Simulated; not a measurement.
Problem. Species: No64+. Configuration: [Kr] 4d2. Method: Dirac Kohn-Sham, relativistic LDA (MacDonald-Vosko exchange, VWN5 correlation), spin-unpolarised, spherical densities, finite nucleus; open shells fill j = l - 1/2 first; Fermi nuclear charge, rms radius 5.9 fm (estimated from 0.836 A^(1/3) + 0.57 fm); computed with a radial shooting solver on a logarithmic mesh with Libxc functionals. Some entries of the table are withheld. Estimate them.

orbital,occ.,eigenvalue (hartree),<r> (bohr)
1s1/2,2,-5590.157,0.01169
2s1/2,2,(1),0.04807
2p1/2,2,-1171.270,0.03826
2p3/2,4,-936.8177,0.04984
3s1/2,2,-414.1036,0.1244
3p1/2,2,(2),0.1159
3p3/2,4,(3),0.1355
3d3/2,4,-320.4590,0.1158
3d5/2,6,-309.4055,0.1214
4s1/2,2,-196.3977,0.2499
4p1/2,2,-189.8305,(4)
4p3/2,4,-170.2916,(5)
4d3/2,2,-160.5769,0.2590
4d5/2,0,-156.7504,0.2664

Solution. 
(1) 2s1/2 eigenvalue (hartree): -1203.344
(2) 3p1/2 eigenvalue (hartree): -399.6131
(3) 3p3/2 eigenvalue (hartree): -342.3147
(4) 4p1/2 <r> (bohr): 0.2443
(5) 4p3/2 <r> (bohr): 0.2729

The run behind this took 0.09 s (wall time) on one thread (processor not recorded).
